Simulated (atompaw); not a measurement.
## Hg: PAW (atompaw) pseudisation with PBEsol, scalar-relativistic reference atom.

```json
{"Element": "mercury", "Generator": "atompaw 4.2.0.5", "Type": "PAW", "Functional": "PBEsol", "Relativity": "scalar-relativistic", "Frozen core": "[Kr] 4d10", "Valence charge": "34", "Reference configuration": "4f14 5s2 5p6 5d10 6s1.5 6p0.5", "Partial waves": "5s (bound): rc 1.20 bohr; 6s (bound): rc 1.60 bohr; 5p (bound): rc 1.60 bohr; 6p (bound): rc 1.60 bohr; 5d (bound): rc 1.60 bohr; 5d channel at 0.55 Ry: rc 1.25 bohr; 4f (bound): rc 1.00 bohr; 4f channel at -4.4 Ry: rc 1.00 bohr", "Local potential": "bessel scheme, radius 1.25 bohr", "Core correction": "smooth core density matched at 1.40 bohr", "Augmentation charge": "besselshape compensation charge, radius 1.20 bohr; PAW radius 1.60 bohr; waves and projectors: custom rrkj gramschmidtortho"}
```

Is a potential produced?

No. atompaw 4.2.0.5 stopped with "atompaw: The overlap operator has at least one negative eigenvalue!": the overlap operator built from these waves and projectors is not positive definite.

The atompaw run behind this lasted 6.8 s of wall time on one thread (processor not recorded).
